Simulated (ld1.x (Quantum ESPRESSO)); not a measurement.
# Building the TM potential for Tb (PBE, fully relativistic).

ld1.x (Quantum ESPRESSO) 7.5 was run on this input:

```
&input
   title='Tb', zed=65., rel=2, dft='PBE', iswitch=3,
   config='[Xe] 4f8 5d1 6s1.5 6p0', rel_dist='average',
   nld=5, rlderiv=3.10, eminld=-6.0, emaxld=5.0, deld=0.02
 /
 &inputp
   pseudotype=2, tm=.true., lloc=0,
   nlcc=.true., rcore=1.00,
   file_pseudopw='Tb.UPF', file_wfcaegen='ae.wfc', file_wfcncgen='nc.wfc', file_beta='beta', file_chi='chi'
 /
3
5P  2  1   6.00   0.00  2.50  2.50  0.0
5D  3  2   1.00   0.00  2.85  2.85  0.0
5S  1  0   2.00   0.00  1.35  1.35  0.0
 &test
   configts(1)='5s2 5p6 5d1 6s1.5 6p0'
 /
```

Command:

```bash
ld1.x < Tb.in > Tb.out
```

Output (shortened: banner, matrices, multipoles, cross overlaps and the repeated all-electron block are left out):

```
Program LD1 v.7.5
     --------------------------- All-electron run ----------------------------

     Tb
     dirac relativistic calculation

     atomic number is 65.00
     dft =PBE   lsd =0 sic =0 latt =0  beta=0.20 tr2=1.0E-14
     Exchange-correlation= PBE
                           (   1   4   3   4   0   0   0)
     mesh =1263 r(mesh) =  99.54529 a.u. xmin = -7.00 dx = 0.01250
     1 Ry =  13.60569312 eV, c = 137.03599908

     n l j   nl                  e(Ry)          e(Ha)          e(eV)
     Spin orbit split results
     1 0 0.5 1S 1( 2.00)     -3808.3559     -1904.1780    -51815.3220
     2 0 0.5 2S 1( 2.00)      -631.5806      -315.7903     -8593.0918
     2 1 0.5 2P 1( 2.00)      -600.1651      -300.0826     -8165.6622
     2 1 1.5 2P 1( 4.00)      -545.2930      -272.6465     -7419.0890
     3 0 0.5 3S 1( 2.00)      -140.7050       -70.3525     -1914.3891
     3 1 0.5 3P 1( 2.00)      -127.0583       -63.5291     -1728.7159
     3 1 1.5 3P 1( 4.00)      -115.7320       -57.8660     -1574.6135
     4 0 0.5 4S 1( 2.00)       -28.4733       -14.2366      -387.3988
     4 1 0.5 4P 1( 2.00)       -23.1247       -11.5624      -314.6276
     4 1 1.5 4P 1( 4.00)       -20.5940       -10.2970      -280.1950
     3 2 1.5 3D 1( 4.00)       -92.2452       -46.1226     -1255.0597
     3 2 2.5 3D 1( 6.00)       -89.7749       -44.8875     -1221.4501
     5 0 0.5 5S 1( 2.00)        -3.9854        -1.9927       -54.2243
     5 1 0.5 5P 1( 2.00)        -2.5147        -1.2574       -34.2145
     5 1 1.5 5P 1( 4.00)        -2.1723        -1.0861       -29.5551
     4 2 1.5 4D 1( 4.00)       -11.7877        -5.8939      -160.3802
     4 2 2.5 4D 1( 6.00)       -11.3289        -5.6644      -154.1373
     4 3 2.5 4F 1( 3.43)        -0.9160        -0.4580       -12.4623
     4 3 3.5 4F 1( 4.57)        -0.8539        -0.4269       -11.6174
     5 2 1.5 5D 1( 0.40)        -0.3993        -0.1996        -5.4327
     5 2 2.5 5D 1( 0.60)        -0.3772        -0.1886        -5.1321
     6 0 0.5 6S 1( 1.50)        -0.4936        -0.2468        -6.7159
     6 1 0.5 6P 1( 0.00)        -0.2720        -0.1360        -3.7002
     6 1 1.5 6P 1( 0.00)        -0.2475        -0.1238        -3.3675
     Averaged results
     1 0     1S 1( 2.00)     -3808.3559     -1904.1780    -51815.3220
     2 0     2S 1( 2.00)      -631.5806      -315.7903     -8593.0918
     2 1     2P 1( 6.00)      -563.5837      -281.7918     -7667.9468
     3 0     3S 1( 2.00)      -140.7050       -70.3525     -1914.3891
     3 1     3P 1( 6.00)      -119.5074       -59.7537     -1625.9810
     4 0     4S 1( 2.00)       -28.4733       -14.2366      -387.3988
     4 1     4P 1( 6.00)       -21.4375       -10.7188      -291.6725
     3 2     3D 1(10.00)       -90.7630       -45.3815     -1234.8939
     5 0     5S 1( 2.00)        -3.9854        -1.9927       -54.2243
     5 1     5P 1( 6.00)        -2.2864        -1.1432       -31.1083
     4 2     4D 1(10.00)       -11.5124        -5.7562      -156.6344
     4 3     4F 1( 8.00)        -0.8805        -0.4402       -11.9795
     5 2     5D 1( 1.00)        -0.3860        -0.1930        -5.2523
     6 0     6S 1( 1.50)        -0.4936        -0.2468        -6.7159
     6 1     6P 1( 0.00)        -0.2557        -0.1278        -3.4784

     final scf error:  5.2E-15 reached in  30 iterations

     Etot =  -23437.254799 Ry,  -11718.627400 Ha, -318880.096443 eV

     Ekin =   25637.072077 Ry,   12818.536038 Ha,  348810.135245 eV
     Encl =  -57657.703603 Ry,  -28828.851802 Ha, -784473.021401 eV
     Eh   =    9096.983003 Ry,    4548.491502 Ha,  123770.759089 eV
     Exc  =    -513.606276 Ry,    -256.803138 Ha,   -6987.969376 eV

     normalization and overlap integrals

     s(1S/1S) =  1.000000  <r> =   0.0215  <r2> =    0.0006  r(max) =   0.0136
     s(2S/2S) =  1.000000  <r> =   0.0910  <r2> =    0.0098  r(max) =   0.0772
     s(2P/2P) =  1.000000  <r> =   0.0759  <r2> =    0.0071  r(max) =   0.0586
     s(2P/2P) =  1.000000  <r> =   0.0828  <r2> =    0.0084  r(max) =   0.0648
     s(3S/3S) =  1.000000  <r> =   0.2389  <r2> =    0.0654  r(max) =   0.2205
     s(3P/3P) =  1.000000  <r> =   0.2286  <r2> =    0.0608  r(max) =   0.2071
     s(3P/3P) =  1.000000  <r> =   0.2418  <r2> =    0.0678  r(max) =   0.2205
     s(4S/4S) =  1.000000  <r> =   0.5408  <r2> =    0.3303  r(max) =   0.5031
     s(4P/4P) =  1.000000  <r> =   0.5519  <r2> =    0.3468  r(max) =   0.5095
     s(4P/4P) =  1.000000  <r> =   0.5818  <r2> =    0.3851  r(max) =   0.5356
     s(3D/3D) =  1.000000  <r> =   0.2141  <r2> =    0.0540  r(max) =   0.1739
     s(3D/3D) =  1.000000  <r> =   0.2182  <r2> =    0.0559  r(max) =   0.1783
     s(5S/5S) =  1.000000  <r> =   1.3077  <r2> =    1.9244  r(max) =   1.1772
     s(5P/5P) =  1.000000  <r> =   1.4667  <r2> =    2.4441  r(max) =   1.2689
     s(5P/5P) =  1.000000  <r> =   1.5647  <r2> =    2.7844  r(max) =   1.3507
     s(4D/4D) =  1.000000  <r> =   0.6153  <r2> =    0.4395  r(max) =   0.5423
     s(4D/4D) =  1.000000  <r> =   0.6259  <r2> =    0.4546  r(max) =   0.5491
     s(4F/4F) =  1.000000  <r> =   0.8335  <r2> =    0.9144  r(max) =   0.5491
     s(4F/4F) =  1.000000  <r> =   0.8467  <r2> =    0.9474  r(max) =   0.5491
     s(5D/5D) =  1.000000  <r> =   2.6278  <r2> =    8.3969  r(max) =   1.8929
     s(5D/5D) =  1.000000  <r> =   2.7137  <r2> =    8.9639  r(max) =   1.9408
     s(6S/6S) =  1.000000  <r> =   3.7655  <r2> =   16.0197  r(max) =   3.2401
     s(6P/6P) =  1.000000  <r> =   4.8110  <r2> =   26.3087  r(max) =   4.0577
     s(6P/6P) =  1.000000  <r> =   5.0984  <r2> =   29.5057  r(max) =   4.3194

     ------------------------ End of All-electron run ------------------------

     --------------------- Generating NC pseudopotential ---------------------

      Generating local pot.: lloc=0, matching radius rcloc =   1.3500

      Computing core charge for nlcc:

       r > 1.00 : true rho core
       r < 1.00 : rho core = a sin(br)/r    a=  22.33  b=   2.64

      Integrated core pseudo-charge :  13.51

     Fully relativistic calculation: |psi|^2

     Wfc 5P LC norm =  0.99977741 SC norm =  0.00022255 missing  0.00000004

     Wfc 5P LC norm =  0.99980327 SC norm =  0.00019655 missing  0.00000018

     Wfc 5D LC norm =  0.99992760 SC norm =  0.00007236 missing  0.00000003

     Wfc 5D LC norm =  0.99993213 SC norm =  0.00006452 missing  0.00000335

      Wfc   5P  rcut= 2.523  Using Troullier-Martins method

      Wfc   5P  rcut= 2.523  Using Troullier-Martins method

      Wfc   5D  rcut= 2.859  Using Troullier-Martins method

      Wfc   5D  rcut= 2.859  Using Troullier-Martins method

     ------------------- End of pseudopotential generation -------------------

     Computing logarithmic derivative in   3.10149
     Computing logarithmic derivative in   3.10149
     Computing the partial wave expansion
       no projector for channel:   0
     R is outside the sphere for l=    1 j= 0.50
     R is outside the sphere for l=    1 j= 1.50
     R is outside the sphere for l=    2 j= 1.50
     R is outside the sphere for l=    2 j= 2.50

     ---------------------- Testing the pseudopotential ----------------------

     Tb
     dirac relativistic calculation

     atomic number is 65.00   valence charge is 11.00
     dft =PBE   lsd =0 sic =0 latt =0  beta=0.20 tr2=1.0E-14
     mesh =1263 r(mesh) =  99.54529 xmin = -7.00 dx = 0.01250

     n l  j  nl             e AE (Ry)       e PS (Ry)    De AE-PS (Ry)
     1 0 0.5 5S   1( 2.00)       -3.98541       -3.98545        0.00004
     2 1 0.5 5P   1( 2.00)       -2.51472       -2.51472       -0.00000
     2 1 1.5 5P   1( 4.00)       -2.17226       -2.17226        0.00000
     3 2 1.5 5D   1( 0.40)       -0.39929       -0.39929       -0.00000
     3 2 2.5 5D   1( 0.60)       -0.37720       -0.37721        0.00000
     2 0 0.5 6S   1( 1.50)       -0.49361       -0.49761        0.00399
     3 1 0.5 6P   1( 0.00)       -0.27196       -0.27259        0.00063
     3 1 1.5 6P   1( 0.00)       -0.24751       -0.25027        0.00276

     eps = 3.3E-15  iter = 14

     Etot =  -23437.254799 Ry,  -11718.627400 Ha, -318880.096443 eV
     Etotps =   -99.408150 Ry,     -49.704075 Ha,   -1352.516780 eV

     Ekin =      21.096086 Ry,      10.548043 Ha,     287.026875 eV
     Encl =    -139.333159 Ry,     -69.666579 Ha,   -1895.724198 eV
     Ehrt =      55.000479 Ry,      27.500240 Ha,     748.319644 eV
     Ecxc =     -36.424710 Ry,     -18.212355 Ha,    -495.583429 eV
     (Ecc =     -23.246200 Ry,     -11.623100 Ha,    -316.280669 eV)
     Epseu=       0.253153 Ry,       0.126577 Ha,       3.444328 eV

     ---------------------- End of pseudopotential test ----------------------
```

Note: ghost state, extra bound levels that the all-electron valence spectrum of the same l lacks: p1/2 at -115.1 eV. A true bound ghost makes a file unfit for plane-wave use. ld1.x takes every shell without a wave as core, so the model core holds the 6s electrons as well and exchange and correlation see them twice. This cancels in the reference configuration, but the file is broken for other ones, and its errors say nothing about a proper core correction.

Generation and configuration tests took about 2.8 s on one core of a shared server CPU.
